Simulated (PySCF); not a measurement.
# Two-component Hartree-Fock for Bh⁸⁸⁺ (bohrium, charge +88)

Start: [Ar] 3d1; 3d5/2 filled at m_j = +5/2. Calculated with PySCF 2.14 in an uncontracted even-tempered set (14 s from 40 bohr⁻², ratio 2.8; 13 p from 52 bohr⁻², ratio 2.8; 8 d from 52 bohr⁻², ratio 2.8; 3 f from 160 bohr⁻², ratio 3): generalised Hartree-Fock with the X2C-1e Hamiltonian and a Gaussian nucleus; one run each with spin-orbit coupling (SO) screened by Boettger's factors, then bare. This is a chosen level, not necessarily the ground level.

```
spinor shell  electrons  ε, screened SO (eV)  ε, bare SO (eV)  weight of nominal j (bare SO)  rms radius, bare SO (bohr)
       1s1/2          2            -178379.4        -178370.2                          1.000                      0.0118
       2s1/2          2             -42223.7         -42221.3                          1.000                      0.0480
       2p1/2          2             -41251.6         -41441.7                          1.000                      0.0392
       3s1/2          2             -16382.8         -16382.2                          1.000                       0.120
       3p1/2          2             -15982.7         -16031.5                          1.000                       0.112
       3p3/2          4             -13710.2         -13700.7                          1.000                       0.133
       3d5/2          1             -12873.7         -12857.1                          1.000                       0.116
```

(1) Where does 2p3/2 lie, and what is the 2p spin-orbit splitting (bare SO)?

| quantity | screened SO | bare SO |
| --- | --- | --- |
| E (hartree) | -31317.11838 | -31328.14474 |
| M_J | 5/2 | 5/2 |
| ⟨J²⟩ | 8.750 | 8.750 |
| ⟨L²⟩ | 6.343 | 6.359 |
| ⟨S²⟩ | 1.093 | 1.109 |

Each row is a mean over spinors that exchange with the open shell spreads, by up to 41.668 eV (3p3/2).

Breit and QED terms are absent; they matter most for the inner s and p1/2 levels.

Densities and radii are taken from the X2C orbitals without a picture-change correction, which distorts them close to the nucleus.

Results:

(1) At -32746.1 eV, 8695.6 eV above 2p1/2.
